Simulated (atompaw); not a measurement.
## PBE PAW (atompaw) dataset for Mo (Z = 42), scalar-relativistic all-electron reference.

atompaw 4.2.0.5 input, output lines left out:

```
Mo 42
GGA-PBE scalarrelativistic loggrid 1500 logderivrange -7 5 301
5 5 4 0 0 0
5 0 1
5 1 0
4 2 5
0 0 0
c
c
c
v
v
c
c
v
v
c
v
3
2.75 2.50 2.40 2.15
n
n
y
0.9
n
y
-0.1
y
1.85
n
custom rrkj vanderbiltortho besselshape
4 0 troulliermartins
2.05
2.75
2.10
2.75
2.75
2.75
2.00
2.75
```

All-electron outer shells of the reference configuration (PBE, scalar-relativistic, ld1.x):

| shell | level (eV) | outermost node (bohr) | outermost maximum (bohr) |
| --- | --- | --- | --- |
| 3p | -379.25 | 0.17 | 0.38 |
| 3d | -220.98 | – | 0.32 |
| 4s | -64.35 | 0.51 | 0.99 |
| 4p | -38.49 | 0.52 | 1.08 |
| 5s | -4.09 | 1.34 | 2.93 |
| 4d | -3.75 | 0.53 | 1.38 |
| 5p | -1.04 | 1.54 | 4.11 |

Question: Is a potential produced?

Answer: No. atompaw 4.2.0.5 stopped with "atompaw: The overlap operator has at least one negative eigenvalue!": the overlap operator built from these waves and projectors is not positive definite.

Cost: the atompaw run behind this lasted 4.9 s of wall time on one thread (processor not recorded).
